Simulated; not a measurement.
Reactions of `CC#C[SiH2]Cl`.

Program: an electronic-structure code. Geometries: PBE0-D4/def2-TZVP. ΔE: electronic, gas phase. CCSD(T)/CBS is the MP2 limit (def2-TZVPP, def2-QZVPP) plus CCSD(T) − MP2 in def2-TZVPP, frozen cores. This one scheme is used for every species. DFT in def2-TZVPP. For Ge, Se outer-core shells are correlated without core-valence functions, which leaves a few kJ/mol of doubt a bond. Scalar relativity is left out up to krypton. Each species was taken in one conformer, which may not be the lowest.

```
                                                      reaction  PBE-D4 (eV)  CCSD/CBS(def2) (eV)
                              `CC#C[SiH2]Cl` → `C#C[SiH](C)Cl`        -0.17                -0.26
  `CC#C[SiH2]Cl` + `[SH][GeH3]` → `CC#C[S][GeH3]` + `[SiH3]Cl`         0.70                 0.86
                           `CC#C[SiH2]Cl` → `[SiH3]C1(Cl)C=C1`         2.56                 2.91
                             `CC#C[SiH2]Cl` → `[SiH3]C1=CC1Cl`         2.27                 2.61
`CC#C[SiH2]Cl` + `[NH2][GeH3]` → `Cl[SiH2][NH][GeH3]` + `C#CC`        -0.26                -0.38
                      `CC#C[SiH2]Cl` + H₂ → `CC#C[SiH3]` + HCl         0.80                 0.77
       `CC#C[SiH2]Cl` + `F[SiH3]` → `F[SiH2]C#C[SiH2]Cl` + CH₄        -0.55                -0.61
             `CC#C[SiH2]Cl` + propane → `CCC[SiH2]Cl` + `C#CC`         0.45                 0.43
       `CC#C[SiH2]Cl` + `CC(N)=O` → `CC(=O)N[SiH2]Cl` + `C#CC`        -0.13                -0.24
          `CC#C[SiH2]Cl` + `C[SeH]` → `C[Se][SiH2]Cl` + `C#CC`        -0.27                -0.26
```

(1) Give the CCSD(T)/CBS values in the same order. (Best estimate.)

Largest T1 diagnostic: 0.014, for `CC(N)=O`.

Answers

(1) The calculation gave: -0.27, 0.84, 2.85, 2.57, -0.37, 0.81, -0.63, 0.43, -0.24, -0.27 eV.

Wall-clock times of runs on species here (2 to 14 atoms): PBE-D4/def2-TZVPP single point (22 runs), 0.1 to 3.7 s each on 2 to 4 threads, plus one NVIDIA H100 GPU for one of the runs; PBE0-D4/def2-TZVP vibrational analysis (16 runs), 0.15 s to 4 min each on 2 to 4 threads. They ran on various AMD EPYC, Arm Neoverse and Intel Xeon processors (where recorded). Some hosts and some GPUs were shared, and the program was a development build.
